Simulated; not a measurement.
Reactions of CH$_{8}$N$_{2}$SSi, SMILES `CN[SiH](N)S`.

Gas-phase electronic energies from the program, PBE0-D4/def2-TZVP geometries. CCSD(T)/CBS is the MP2 limit (def2-TZVPP, def2-QZVPP) plus CCSD(T) − MP2 in def2-TZVPP, frozen cores. This one scheme is used for every species. Functionals use def2-TZVPP. Triplets are unrestricted, without spin–orbit coupling. Elements past krypton have def2 core potentials. For In, Mo outer-core shells are correlated without core-valence functions, which leaves a few kJ/mol of doubt a bond. One conformer a species, not always the lowest.

| reaction | PBE0-D4 (eV) |
| --- | --- |
| `CN[SiH](N)S` + H–F → `CN[SiH](N)F` + H₂S | -0.86 |
| `CN[SiH](N)S` + `CC` → `N[SiH2]S` + `CCNC` | 1.35 |
| `CN[SiH](N)S` + `BOC(C)C` → `CN[SiH2]N` + `CC(C)OBS` | -0.02 |
| `CN[SiH](N)S` + `C=C(O)F` → `N[SiH](O)S` + `C=C(F)NC` | -0.61 |
| `CN[SiH](N)S` → CH₃NH₂ + `N[Si]S` | 1.95 |
| `CN[SiH](N)S` + H₂O → `CN[SiH](N)O` + H₂S | -0.36 |
| `CN[SiH](N)S` + H₂ → `N[SiH2]S` + CH₃NH₂ | 0.53 |
| `CN[SiH](N)S` + `[NH2][In]([Cl])[Cl]` → `N[SiH](N)S` + `C[NH][In]([Cl])[Cl]` | 0.05 |
| `CN[SiH](N)S` + `[CH3][Mo]([CH3])(=[O])=[O]` → `CN[SiH](C)S` + `[CH3][Mo]([NH2])(=[O])=[O]` | -0.34 |
| `CN[SiH](N)S` → `[CH2]` (triplet) + `N[SiH](N)S` | 4.10 |

Task: Give the CCSD(T)/CBS values in the same order. (Best estimate.)

Result: Computed: -0.94, 1.39, 0.01, -0.65, 1.94, -0.42, 0.58, 0.02, -0.30, 4.10 eV.

Largest T1 diagnostic: 0.025, for `[CH3][Mo]([CH3])(=[O])=[O]`, so its coupled-cluster energy is less sure.

Wall-clock times of runs on species here (2 to 15 atoms): PBE0-D4/def2-TZVPP single point (25 runs), 0.05 to 25 s each on 2 to 4 threads, plus one NVIDIA H100 GPU for one of the runs; PBE0-D4/def2-TZVP vibrational analysis (22 runs), 0.15 s to 4.4 min each on 2 to 4 threads. They ran on various AMD EPYC, Arm Neoverse and Intel Xeon processors (where recorded). Some hosts and some GPUs were shared, so the times are rough. The program was a development build.
